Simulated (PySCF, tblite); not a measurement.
Isomers of C5H7O2S (doublet state), one GFN2-xTB conformer each. Single-point energies are computed at B3LYP/pcH-1 (PySCF, gas phase, no added dispersion term), electronic only. GFN2-xTB treats the open shell by occupation alone, and not every SCF solution was tested for stability.

Question: Rank them by B3LYP/pcH-1 energy, lowest first (kcal/mol).
A. `[CH2:1]=[C:2][S:3](=[O:4])(=[O:5])[CH2:6][CH:7]=[CH2:8]` (doublet state) with C1–C2–S3–O4 -94°, C2–S3–C6–C7 -178°, S3–C6–C7–C8 106°
B. `C[C@H]1C=[C]CS1(=O)=O` [radical]
C. `[CH3:1][O:2][C:3]1=[C:4]([S@:5]([CH3:6])=[O:7])[CH:8]1` (doublet state) with C1–O2–C3–C4 -2°, C3–C4–S5–C6 -176°
D. `[CH2:1]=[CH:2][CH:3][S:4](=[O:5])(=[O:6])[CH:7]=[CH2:8]` (doublet state) with C1–C2–C3–S4 -179°, C2–C3–S4–O5 -12°, C3–S4–C7–C8 109°
E. `[H]/[C:1]=[CH:2]\[CH2:3][S:4](=[O:5])(=[O:6])[CH:7]=[CH2:8]` (doublet state) with C1–C2–C3–S4 115°, C2–C3–S4–O5 -173°, C3–S4–C7–C8 -105°
F. `[CH3:1][O:2][C@@H:3]1[S:4][CH:5][CH2:6][C:7]1=[O:8]` (doublet state) with C1–O2–C3–S4 -76°, O2–C3–S4–C5 -99°, C3–S4–C5–C6 -2°, S4–C5–C6–C7 -14°, C5–C6–C7–O8 -154°

Answer: F (0.0), D (52.8), B (59.2), A (80.8), E (81.1), C (86.5).

As drawn, the highest has a three-membered ring, which the lowest lacks. Neighbours under 5.0 kcal/mol apart (C=[C]S(=O)(=O)CC=C and [H]/[C]=C\CS(=O)(=O)C=C) can change places with a better method, another conformer or zero-point energy. GFN2-xTB itself gives, in the same order: 0.0, 46.7, 25.4, 66.4, 71.7, 64.4. Both levels put the same isomer lowest; measured from each level's own lowest isomer, the values differ by up to 33.8 kcal/mol (C[C@H]1C=[C]CS1(=O)=O: 25.4 against 59.2).

What happens when harmonic zero-point energies from GFN2-xTB frequencies are added?

| SMILES | ZPE (kcal/mol) | electronic (kcal/mol) | with ZPE (kcal/mol) |
| --- | --- | --- | --- |
| CO[C@@H]1S[CH]CC1=O | 68.1 | 0.0 | 0.0 |
| C=C[CH]S(=O)(=O)C=C | 66.4 | 52.8 | 51.1 |
| C[C@H]1C=[C]CS1(=O)=O | 68.7 | 59.2 | 59.8 |
| C=[C]S(=O)(=O)CC=C | 66.1 | 80.8 | 78.9 |
| [H]/[C]=C\CS(=O)(=O)C=C | 66.0 | 81.1 | 79.0 |
| COC1=C([S@](C)=O)[CH]1 | 66.6 | 86.5 | 85.1 |

The zero-point energies span 2.7 kcal/mol. The order is unchanged.

Wall-clock times with 15 atoms in the input: PySCF (6 runs), 79 s to 2.1 min each. They ran on one thread of various Arm Neoverse and Intel Xeon processors. The hosts were shared, so the times are rough.
